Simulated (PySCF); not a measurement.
Two species compared at the same levels of theory.

First species: C2H4NP.
InChI=1S/C2H4NP/c3-1-2-4/h2,4H2

Second species: C2H7F3OSi2.
Cartesian coordinates in Å at the GFN2-xTB level; atoms count from 1:
```
atom  x, y, z in Å
O1    -1.6830   -0.5791   -1.7925
Si2   -0.7537    0.2543   -0.7628
C3     0.9442   -0.5492   -0.6856
Si4    2.1985    0.3197    0.4634
C5    -1.5728    0.0473    0.9979
F6    -2.9271    0.0888    0.9184
F7    -1.2817   -1.1276    1.5950
F8    -1.2298    1.0060    1.8810
H9    -2.6385   -0.5663   -1.7844
H10   -0.8145    1.6921   -1.0103
H11    1.3547   -0.5920   -1.6930
H12    0.8329   -1.5841   -0.3582
H13    1.6921    0.3568    1.8321
H14    3.4527   -0.4375    0.4124
H15    2.4214    1.6788   -0.0354
```

Levels: PBE0/def2-SVPD for dipole moment, HOMO energy, LUMO energy, HOMO–LUMO gap, static isotropic polarisability and electronic spatial extent ⟨r²⟩ about the centre of nuclear charge; TDDFT PBE0/def2-SVPD for lowest singlet excitation; TDA PBE0/def2-SVPD for lowest triplet excitation (Tamm–Dancoff); GFN2-xTB for rotational constant A and rotational constant C. Geometries: GFN2-xTB. Each structure is a single optimised conformer of the isolated species, non-relativistic unless stated; the electronic structure was computed with PySCF and density fitting.

The conformers computed, where there is a choice (atom-mapped SMILES and torsion angles):
- `[N:1]#[C:2][CH2:3][PH2:4]`: H–P4–C3–C2 -46°, H–P4–C3–C2 46°
- `[OH:1][Si@H:2]([CH2:3][SiH3:4])[C:5]([F:6])([F:7])[F:8]`: O1–Si2–C3–Si4 179°, O1–Si2–C5–F6 -39°, H–O1–Si2–C3 158°

Values for the first species:

* Dipole moment: 3.17 D
* HOMO energy: -7.98 eV
* LUMO energy: -0.33 eV
* HOMO–LUMO gap: 7.65 eV
* Lowest singlet excitation: 6.47 eV
* Lowest triplet excitation (Tamm–Dancoff): 5.24 eV
* Static isotropic polarisability: 53.4 au
* Electronic spatial extent ⟨r²⟩ about the centre of nuclear charge: 416 bohr²
* Rotational constant A: 19.364 GHz
* Rotational constant C: 2.865 GHz

**Question.** Estimate the same properties for the second species, and the change in each.

**Answer.** 
```csv
property,first,second,second less first
dipole moment,3.17 D,2.14 D,-1.03 D
HOMO energy,-7.98 eV,-9.02 eV,-1.04 eV
LUMO energy,-0.33 eV,-0.21 eV,+0.12 eV
HOMO–LUMO gap,7.65 eV,8.81 eV,+1.16 eV
lowest singlet excitation,6.47 eV,7.46 eV,+0.99 eV
lowest triplet excitation (Tamm–Dancoff),5.24 eV,7.06 eV,+1.82 eV
static isotropic polarisability,53.4 au,82.2 au,+28.8 au
electronic spatial extent ⟨r²⟩ about the centre of nuclear charge,416 bohr²,1517 bohr²,+1101 bohr²
rotational constant A,19.364 GHz,1.804 GHz,-17.560 GHz
rotational constant C,2.865 GHz,0.761 GHz,-2.104 GHz
```

On the first: No computed singlet falls in the visible range (750 to 380 nm, 1.65 to 3.26 eV); S1 lies 3.21 eV above its blue end. The vertical singlet–triplet gap S1 − T1 is 1.23 eV (TDDFT singlet less Tamm–Dancoff triplet; S1: HOMO→LUMO, weight 0.96; T1: HOMO→LUMO, weight 0.88).

On the second: No computed singlet falls in the visible range (750 to 380 nm, 1.65 to 3.26 eV); S1 lies 4.20 eV above its blue end. The dipole equals about 7.1 × 10⁻³⁰ C·m (1 D = 3.33564 × 10⁻³⁰ C·m).

Of two timed runs behind this (TDDFT PBE0/def2-SVPD; inputs of 8 to 15 atoms), the shorter took 18 s of wall time and the longer 57 s, on one thread of Intel Xeon Platinum 8259CL (where recorded). Some hosts were shared, so the times are rough.
